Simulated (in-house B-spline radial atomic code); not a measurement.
Ionisation energies along the 13-electron series, configuration 1s2 2s2 2p6 3s2 3p1/2(1), as differences of self-consistent energies. Dirac energy differences include first-order Breit, QED and recoil terms. NIST's values go from ground level to ground level; the uncertainty of those that are theory runs from under 0.1 % in few-electron ions to several per cent in heavy many-electron ones. Computed with a B-spline radial code for spherical atoms: Dirac-Hartree-Fock, jj configuration that fills j = l - 1/2 first, finite nuclei.

```csv
ion,configuration after,ionisation energy (eV),IE/(q+1)² (eV),-ε less Coulomb ΔSCF (eV),Breit and QED recoil part (eV),tabulated value (eV),computed minus tabulated (eV)
Pm48+,[Ne] 3s2,4165.1,1.7348,0.39237,-5.0039,4166,-1
Sm49+,[Ne] 3s2,?,?,?,?,?,?
Eu50+,[Ne] 3s2,4513.3,1.7352,0.39881,-5.652,4513,0
Gd51+,[Ne] 3s2,4693.4,1.7357,0.40212,-5.9989,4693,0
Tb52+,[Ne] 3s2,4877.5,1.7364,0.40551,-6.3619,4877,0
Dy53+,[Ne] 3s2,5065.7,1.7372,0.40897,-6.7414,5066,0
Ho54+,[Ne] 3s2,5258.0,1.7382,0.41251,-7.1381,5258,0
Er55+,[Ne] 3s2,5454.6,1.7393,0.41612,-7.5527,5455,0
Tm56+,[Ne] 3s2,5655.4,1.7406,0.41983,-7.9858,5656,-1
Yb57+,[Ne] 3s2,5860.4,1.7421,0.42362,-8.4379,5860,0
Lu58+,[Ne] 3s2,6069.9,1.7437,0.4275,-8.9101,6070,0
Hf59+,[Ne] 3s2,6283.8,1.7455,0.43148,-9.4028,6284,0
Ta60+,[Ne] 3s2,?,?,?,?,?,?
W61+,[Ne] 3s2,?,?,?,?,?,?
Re62+,[Ne] 3s2,6952.5,1.7517,0.44404,-11.013,6952,0
Os63+,[Ne] 3s2,7184.6,1.7541,0.44845,-11.596,7185,0
Ir64+,[Ne] 3s2,7421.5,1.7566,0.45297,-12.205,7421,1
Pt65+,[Ne] 3s2,7663.3,1.7592,0.45763,-12.839,7660,3
Au66+,[Ne] 3s2,7909.9,1.7621,0.46241,-13.5,7910,0
Hg67+,[Ne] 3s2,8161.5,1.765,0.46733,-14.189,8160,1
Tl68+,[Ne] 3s2,8418.2,1.7681,0.47239,-14.907,8420,-2
Pb69+,[Ne] 3s2,8680.0,1.7714,0.4776,-15.656,8680,0
Bi70+,[Ne] 3s2,8947.0,1.7749,0.48297,-16.436,8950,-3
Po71+,[Ne] 3s2,9219.4,1.7784,0.4885,-17.248,9220,-1
```

Fill in the row of Sm49+.

ionisation energy (eV): 4337.2; IE/(q+1)² (eV): 1.7349; -ε less Coulomb ΔSCF (eV): 0.39556; Breit and QED recoil part (eV): -5.3204; tabulated value (eV): 4337; computed minus tabulated (eV): 0.

Fill in the row of Ta60+.

ionisation energy (eV): 6502.1; IE/(q+1)² (eV): 1.7474; -ε less Coulomb ΔSCF (eV): 0.43556; Breit and QED recoil part (eV): -9.917; tabulated value (eV): 6502; computed minus tabulated (eV): 0.

Fill in the row of W61+.

ionisation energy (eV): 6725.0; IE/(q+1)² (eV): 1.7495; -ε less Coulomb ΔSCF (eV): 0.43974; Breit and QED recoil part (eV): -10.453; tabulated value (eV): 6735; computed minus tabulated (eV): -10.

Timing: 48 timed runs behind this took 0.14 to 0.68 s of wall time each (median 0.23 s), on one thread (processor not recorded).
